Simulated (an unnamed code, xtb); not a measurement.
Bond length: GFN2-xTB against PBE0 for 8 species with Si–H bonds (Å; each level at its own relaxed geometries; xtb for GFN2-xTB; the unnamed code for the rest; where no basis is named, def2-TZVP; DFT functionals carry a dispersion term only where D3 is named).

```tsv
species	quantity	GFN2-xTB
isotetrasilane (SMILES [SiH3][SiH]([SiH3])[SiH3]), singlet	mean Si–H bond	1.467
H7NSi3 (SMILES N1[SiH2][SiH2][SiH2]1), singlet	mean Si–H bond	1.471
trisilane (SMILES [SiH3][SiH2][SiH3]), singlet	mean Si–H bond	1.468
Cl2H2OSi2, Cl[Si@@H]1O[Si@@H]1Cl (Cs), singlet	mean Si–H bond	1.447
SiHCl3, singlet	mean Si–H bond	1.451
H6S2Si2 (SMILES [SiH3]SS[SiH3]), singlet	mean Si–H bond	1.455
SiH2(Me)2 (SMILES C[SiH2]C), singlet	mean Si–H bond	1.470
SiH(Me)3 (SMILES C[SiH](C)C), singlet	mean Si–H bond	1.475
```

### Question
In which direction, and by how much, should these GFN2-xTB values differ from PBE0?

### Answer
Over these rows GFN2-xTB lies above PBE0 in 0 and below it in 8. Mean signed difference -0.023 Å (median -0.021), mean absolute 0.023 Å. Range: -0.030 (Cl2H2OSi2, Cl[Si@@H]1O[Si@@H]1Cl (Cs), singlet) to -0.018 (SiHCl3, singlet); nearest: SiHCl3, singlet.

```
species                                                           quantity  GFN2-xTB    PBE   PBE0  GFN2-xTB − PBE0
----------------------------------------------------------  --------------  --------  -----  -----  ---------------
Cl2H2OSi2, Cl[Si@@H]1O[Si@@H]1Cl (Cs), singlet              mean Si–H bond     1.447  1.489  1.478           -0.030
H6S2Si2 (SMILES [SiH3]SS[SiH3]), singlet                    mean Si–H bond     1.455  1.494  1.484           -0.029
isotetrasilane (SMILES [SiH3][SiH]([SiH3])[SiH3]), singlet  mean Si–H bond     1.467  1.498  1.489           -0.022
SiH2(Me)2 (SMILES C[SiH2]C), singlet                        mean Si–H bond     1.470  1.500  1.491           -0.022
trisilane (SMILES [SiH3][SiH2][SiH3]), singlet              mean Si–H bond     1.468  1.498  1.488           -0.021
H7NSi3 (SMILES N1[SiH2][SiH2][SiH2]1), singlet              mean Si–H bond     1.471  1.500  1.490           -0.019
SiH(Me)3 (SMILES C[SiH](C)C), singlet                       mean Si–H bond     1.475  1.504  1.495           -0.019
SiHCl3, singlet                                             mean Si–H bond     1.451  1.479  1.469           -0.018
```

PBE0 is itself an approximate functional, so these are differences between two approximations. How the rows were picked: each rests on the lowest structure that PBE0 found for a species, here main-group singlets alone whose bonds of this kind lie within 0.06 Å of each other, and only if it has the bonds drawn (isomer and cluster sets apart). 17 such values of this class stand on points that pass the checks (modes over 15 cm⁻¹, clear bonding, no singlet with degenerate open orbitals and, where defined, T1 under 0.022 for singlets or 0.03 for open shells and <S²> within 0.1 of the pure value); species with a large T1 in CCSD(T) are not taken. For 9 of them GFN2-xTB reaches like points (same bonds, angles within 12°, torsions within 30°, angle sums at three-coordinate atoms within 8°) that pass too; the other 8 are left out, so the spread may be understated. These 8, one a species, are a random draw from those not tabulated elsewhere. Differences are taken before rounding.
